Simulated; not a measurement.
Isomers of C14H18Ni (triplet), relaxed with PBE-D4/def2-SVP; total energies from the program at RPA@PBE/def2-TZVP.

| isomer | description | energy (Eh) |
| --- | --- | --- |
| A | Ni(C5H4Et)2 (C₁₄H₁₈Ni) | -2051.92146 |
| B | Ni(1,3-C5H3Me2)2 (C₁₄H₁₈Ni) | -2051.92999 |

Correlated methods freeze 19 core orbitals; core or outer-core shells of Ni are correlated, in sets that lack core-valence functions.

Task: Work out the relative energies (1 Eh = 2625.5 kJ/mol) and the Boltzmann populations at 1200 K from electronic energies alone (R = 8.314 J/mol/K).

Result: ΔE: A 22.4, B 0.0 kJ/mol. RT = 9.98 kJ/mol. Factors exp(−ΔE/RT): A 0.106, B 1; sum 1.106. Populations: A 9.6 %, B 90.4 %. Zero-point energy, vibrational entropy and symmetry numbers are left out and can shift these; an error of 4 kJ/mol changes a ratio by a factor of 1.5. Over the other density-functional and correlated levels in def2 sets, the gap between B and A ranges from 21 to 34 kJ/mol.

Timing: of two timed runs behind this (inputs of 33 atoms), the shorter took 12 s of wall time and the longer 14 s, on one NVIDIA H100 GPU, with 2 threads of AMD EPYC 7R13. The hosts and some GPUs were shared, so the times are rough. The program was a development build.
